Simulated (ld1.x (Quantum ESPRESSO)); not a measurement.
## Pa: what ld1.x (Quantum ESPRESSO) 7.5 does with a changed input

Command:

```bash
ld1.x < Pa.in > Pa.out
```

Input:

```
&input
   title='Pa', zed=91., rel=1, dft='PZ', iswitch=3,
   config='[Rn] 5f2 6d1 7s2 7p0',
   nld=4, rlderiv=4.55, eminld=-4.0, emaxld=5.0, deld=0.02
 /
 &inputp
   pseudotype=1, tm=.true., lloc=2,
   nlcc=.true., rcore=1.05,
   file_pseudopw='Pa.pp', file_wfcaegen='ae.wfc', file_wfcncgen='nc.wfc'
 /
4
7S  1  0   2.00   0.00  3.70  3.70  0.0
6P  2  1   6.00   0.00  2.85  2.85  0.0
5F  4  0   2.00   0.00  1.15  1.15  0.0
6D  3  2   1.00   0.00  4.20  4.20  0.0
 &test
   configts(1)='5f2 6p6 6d1 7s2 7p0'
 /
```

Output:

```
Program LD1 v.7.5

 %%%%%%%%%%%%%%%%%%%%%%%%%%%%%%%%%%%%%%%%%%%%%%%%%%%%%%%%%%%%%%%%%%%%%%%%%%%%%%
     Error in routine read_psconfig (3):
     ps-label wrong?
 %%%%%%%%%%%%%%%%%%%%%%%%%%%%%%%%%%%%%%%%%%%%%%%%%%%%%%%%%%%%%%%%%%%%%%%%%%%%%%

     stopping ...
```

Question: This input was made by a single change from one that runs to its end. What was changed?

Answer: The change: angular momentum of 5F typed wrongly. The program refuses the input: "read_psconfig: ps-label wrong?".
